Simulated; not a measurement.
Relaxation of Ti(OH)4 (multiplicity 1). Method: PBE0/def2-TZVP, unrestricted.

Input:
```yaml
crystal:
  periodic: [false, false, false]
  atoms:
    - { symbol: Ti, position_ang: [0.0242, -0.0692, -0.0337] }
    - { symbol: O, position_ang: [1.3936, -0.3782, -1.1056] }
    - { symbol: H, position_ang: [2.2963, -0.2094, -1.1748] }
    - { symbol: O, position_ang: [0.5033, 0.0701, 1.5954] }
    - { symbol: H, position_ang: [0.55, 0.8612, 2.1993] }
    - { symbol: O, position_ang: [-0.7265, 1.4165, -0.4818] }
    - { symbol: H, position_ang: [-1.2727, 1.549, -1.2547] }
    - { symbol: O, position_ang: [-1.1916, -1.3764, -0.2148] }
    - { symbol: H, position_ang: [-1.5765, -1.8636, 0.4706] }
basis:
  gaussian: { orbitals: def2-TZVP }
hamiltonian:
  xc: pbe0
magnetization:
  spin_polarized: true
  initial_magnetization: 0
relax:
  f_tol: 0.004
  max_steps: 150
  escape_saddle: false
```

Output:

```
[...]
these checks for a lower state are left out or cut short: starts, cluster_reference, orbital_swaps, neighbouring_geometries, increment
integrals: 0.12 GiB planned
1246 factors; their error is unknown
mean field: 1.39 GiB planned
mean field evaluation 96: about -31363.9496 eV, gradient 1.3e-5 eV
mean field -31363.94958890 eV, -1152.6038881437 hartree, gradient 1.3e-5 eV, S^2 0.000000; 0 other end points of the search recorded, 0 dependent functions left out
the calculation of the forces begins
reference -31363.94962656 eV, -1152.6038895276 hartree; 29, 29 occupied and 164, 164 virtual orbitals, 1246 factors
relax step  12: F+E_penalty+E_count = -31363.94958890 eV  Δ(F+E_penalty+E_count) = -5.579e-4 eV  max|allowed force component| = 5.893e-2 eV/Å  Δτ_max = 0.0137 Å  (34 SCF iters, accepted)
these checks for a lower state are left out or cut short: starts, cluster_reference, orbital_swaps, neighbouring_geometries, increment
integrals: 0.12 GiB planned
1246 factors; their error is unknown
mean field: 1.39 GiB planned
mean field -31363.94988924 eV, -1152.6038991809 hartree, gradient 9.8e-6 eV, S^2 0.000000; 0 other end points of the search recorded, 0 dependent functions left out
the calculation of the forces begins
reference -31363.94992689 eV, -1152.6039005646 hartree; 29, 29 occupied and 164, 164 virtual orbitals, 1246 factors
relax step  13: F+E_penalty+E_count = -31363.94988924 eV  Δ(F+E_penalty+E_count) = -3.003e-4 eV  max|allowed force component| = 2.782e-2 eV/Å  Δτ_max = 0.0158 Å  (35 SCF iters, accepted)
these checks for a lower state are left out or cut short: starts, cluster_reference, orbital_swaps, neighbouring_geometries, increment
integrals: 0.12 GiB planned
1246 factors; their error is unknown
mean field: 1.39 GiB planned
mean field -31363.94996713 eV, -1152.6039020432 hartree, gradient 2.0e-5 eV, S^2 0.000000; 0 other end points of the search recorded, 0 dependent functions left out
the calculation of the forces begins
reference -31363.95000478 eV, -1152.6039034268 hartree; 29, 29 occupied and 164, 164 virtual orbitals, 1246 factors
relax step  14: F+E_penalty+E_count = -31363.94996713 eV  Δ(F+E_penalty+E_count) = -7.789e-5 eV  max|allowed force component| = 1.503e-2 eV/Å  Δτ_max = 0.0120 Å  (35 SCF iters, accepted)
these checks for a lower state are left out or cut short: starts, cluster_reference, orbital_swaps, neighbouring_geometries, increment
integrals: 0.12 GiB planned
1246 factors; their error is unknown
mean field: 1.39 GiB planned
mean field -31363.95000054 eV, -1152.6039032709 hartree, gradient 2.2e-5 eV, S^2 0.000000; 0 other end points of the search recorded, 0 dependent functions left out
the calculation of the forces begins
reference -31363.95003819 eV, -1152.6039046545 hartree; 29, 29 occupied and 164, 164 virtual orbitals, 1246 factors
relax step  15: F+E_penalty+E_count = -31363.95000054 eV  Δ(F+E_penalty+E_count) = -3.341e-5 eV  max|allowed force component| = 8.378e-3 eV/Å  Δτ_max = 0.0080 Å  (36 SCF iters, accepted)
these checks for a lower state are left out or cut short: starts, cluster_reference, orbital_swaps, neighbouring_geometries, increment
integrals: 0.12 GiB planned
1246 factors; their error is unknown
mean field: 1.39 GiB planned
mean field -31363.95001782 eV, -1152.6039039059 hartree, gradient 2.3e-5 eV, S^2 0.000000; 0 other end points of the search recorded, 0 dependent functions left out
the calculation of the forces begins
reference -31363.95005546 eV, -1152.6039052894 hartree; 29, 29 occupied and 164, 164 virtual orbitals, 1246 factors
relax step  16: F+E_penalty+E_count = -31363.95001782 eV  Δ(F+E_penalty+E_count) = -1.728e-5 eV  max|allowed force component| = 5.542e-3 eV/Å  Δτ_max = 0.0035 Å  (29 SCF iters, accepted)
these checks for a lower state are left out or cut short: starts, cluster_reference, orbital_swaps, neighbouring_geometries, increment
integrals: 0.12 GiB planned
1246 factors; their error is unknown
mean field: 1.39 GiB planned
mean field evaluation 128: about -31363.9500 eV, gradient 8.2e-5 eV
mean field -31363.95004318 eV, -1152.6039048381 hartree, gradient 2.2e-5 eV, S^2 0.000000; 0 other end points of the search recorded, 0 dependent functions left out
the calculation of the forces begins
reference -31363.95008083 eV, -1152.6039062216 hartree; 29, 29 occupied and 164, 164 virtual orbitals, 1246 factors
relax step  17: F+E_penalty+E_count = -31363.95004318 eV  Δ(F+E_penalty+E_count) = -2.537e-5 eV  max|allowed force component| = 1.470e-2 eV/Å  Δτ_max = 0.0141 Å  (36 SCF iters, accepted)
these checks for a lower state are left out or cut short: starts, cluster_reference, orbital_swaps, neighbouring_geometries, increment
integrals: 0.12 GiB planned
1246 factors; their error is unknown
mean field: 1.39 GiB planned
mean field -31363.95005297 eV, -1152.6039051978 hartree, gradient 2.2e-5 eV, S^2 0.000000; 0 other end points of the search recorded, 0 dependent functions left out
the calculation of the forces begins
reference -31363.95009061 eV, -1152.6039065811 hartree; 29, 29 occupied and 164, 164 virtual orbitals, 1246 factors
relax step  18: F+E_penalty+E_count = -31363.95005297 eV  Δ(F+E_penalty+E_count) = -9.788e-6 eV  max|allowed force component| = 1.648e-2 eV/Å  Δτ_max = 0.0080 Å  (37 SCF iters, accepted)
these checks for a lower state are left out or cut short: starts, cluster_reference, orbital_swaps, neighbouring_geometries, increment
integrals: 0.12 GiB planned
1246 factors; their error is unknown
mean field: 1.39 GiB planned
mean field -31363.95006305 eV, -1152.6039055681 hartree, gradient 1.9e-5 eV, S^2 0.000000; 0 other end points of the search recorded, 0 dependent functions left out
the calculation of the forces begins
reference -31363.95010069 eV, -1152.6039069513 hartree; 29, 29 occupied and 164, 164 virtual orbitals, 1246 factors
relax step  19: F+E_penalty+E_count = -31363.95006305 eV  Δ(F+E_penalty+E_count) = -1.008e-5 eV  max|allowed force component| = 1.047e-2 eV/Å  Δτ_max = 0.0079 Å  (36 SCF iters, accepted)
these checks for a lower state are left out or cut short: starts, cluster_reference, orbital_swaps, neighbouring_geometries, increment
integrals: 0.12 GiB planned
1246 factors; their error is unknown
mean field: 1.39 GiB planned
mean field -31363.95006928 eV, -1152.6039057971 hartree, gradient 2.2e-5 eV, S^2 0.000000; 0 other end points of the search recorded, 0 dependent functions left out
the calculation of the forces begins
reference -31363.95010692 eV, -1152.6039071802 hartree; 29, 29 occupied and 164, 164 virtual orbitals, 1246 factors
relax step  20: F+E_penalty+E_count = -31363.95006928 eV  Δ(F+E_penalty+E_count) = -6.231e-6 eV  max|allowed force component| = 3.161e-3 eV/Å  Δτ_max = 0.0068 Å  (36 SCF iters, accepted)
these checks for a lower state are left out or cut short: starts, cluster_reference, orbital_swaps, neighbouring_geometries, increment
integrals: 0.12 GiB planned
1246 factors; their error is unknown
mean field: 1.39 GiB planned
mean field -31363.95007186 eV, -1152.6039058921 hartree, gradient 2.2e-5 eV, S^2 0.000000; 0 other end points of the search recorded, 0 dependent functions left out
the calculation of the forces begins
reference -31363.95010950 eV, -1152.6039072751 hartree; 29, 29 occupied and 164, 164 virtual orbitals, 1246 factors
relax step  21: F+E_penalty+E_count = -31363.95007186 eV  Δ(F+E_penalty+E_count) = -2.584e-6 eV  max|allowed force component| = 1.731e-3 eV/Å  Δτ_max = 0.0053 Å  (36 SCF iters, accepted)
integrals: 0.12 GiB planned
1246 factors; their error is unknown
mean field: 1.39 GiB planned
mean field evaluation 160: about -31363.8108 eV, gradient 2.2e-1 eV
mean field -31363.95007186 eV, -1152.6039058920 hartree, gradient 6.2e-5 eV, S^2 0.000000; 1 other end points of the search recorded, 0 dependent functions left out
the calculation of the forces begins
reference -31363.95010950 eV, -1152.6039072751 hartree; 29, 29 occupied and 164, 164 virtual orbitals, 1246 factors
Total energy: -31363.95010950 eV, -1152.6039072751 hartree
Atom 0 at     0.062023    -0.108739    -0.076646 Å, force     0.000600     0.001054     0.001603 eV/Å
Atom 1 at     1.483197    -0.584172    -1.083253 Å, force     0.001728     0.001456     0.000240 eV/Å
Atom 2 at     2.317388    -0.132700    -1.216701 Å, force    -0.001731    -0.001457    -0.000128 eV/Å
Atom 3 at     0.562634     0.122441     1.638256 Å, force     0.000273    -0.001318    -0.000205 eV/Å
Atom 4 at     0.439574     0.882461     2.208368 Å, force    -0.000201     0.000503    -0.000280 eV/Å
Atom 5 at    -0.612557     1.460847    -0.646138 Å, force     0.000982    -0.000399     0.000247 eV/Å
Atom 6 at    -1.442465     1.674615    -1.073265 Å, force    -0.001514     0.000531    -0.000745 eV/Å
Atom 7 at    -1.175670    -1.406047    -0.212543 Å, force    -0.000888    -0.001491    -0.000700 eV/Å
Atom 8 at    -1.634024    -1.908705     0.461820 Å, force     0.000750     0.001121    -0.000032 eV/Å
Dipole moment:    -0.222526     0.310847     0.246695 e Å
```

Vibrations at the relaxed geometry, end of the output:

```
Atom 0 at     0.062023    -0.108739    -0.076646 Å, force     0.000470     0.001009     0.001612 eV/Å
Atom 1 at     1.483197    -0.584172    -1.083253 Å, force     0.001800     0.001449     0.000232 eV/Å
Atom 2 at     2.317388    -0.132700    -1.216701 Å, force    -0.001732    -0.001451    -0.000125 eV/Å
Atom 3 at     0.562634     0.122441     1.638256 Å, force     0.000287    -0.001309    -0.000215 eV/Å
Atom 4 at     0.439574     0.882460     2.208368 Å, force    -0.000192     0.000496    -0.000282 eV/Å
Atom 5 at    -0.612557     1.460847    -0.646138 Å, force     0.000985    -0.000392     0.000262 eV/Å
Atom 6 at    -1.442465     1.674615    -1.073265 Å, force    -0.001508     0.000553    -0.000757 eV/Å
Atom 7 at    -1.175670    -1.406047    -0.212543 Å, force    -0.000895    -0.001501    -0.000708 eV/Å
Atom 8 at    -1.634024    -1.908705     0.461820 Å, force     0.000785     0.001146    -0.000018 eV/Å
Dipole moment:    -0.222527     0.310847     0.246695 e Å
Vibrations: 78.83 162.40 177.76 181.97 196.70 208.51 239.69 259.14 295.04 436.52 439.19 456.05 466.94 716.03 770.50 777.04 793.92 3928.97 3930.11 3932.75 3939.71 cm⁻¹, zero-point energy 1.387865 eV
```

Outcome: the intended bonds are there, in a shape that is tetrahedral; minimum. No other multiplicity that converged ends lower. <S²> = 0.00. Bonds are judged by distance (1.2 times the sum of covalent radii, 1.32 for bridging hydrogen, 1.5 where pieces are held stiffly; atoms across a flat four-ring of two O, N, S or halogen bridges, and doubly bridged s-block atoms, are not joined).
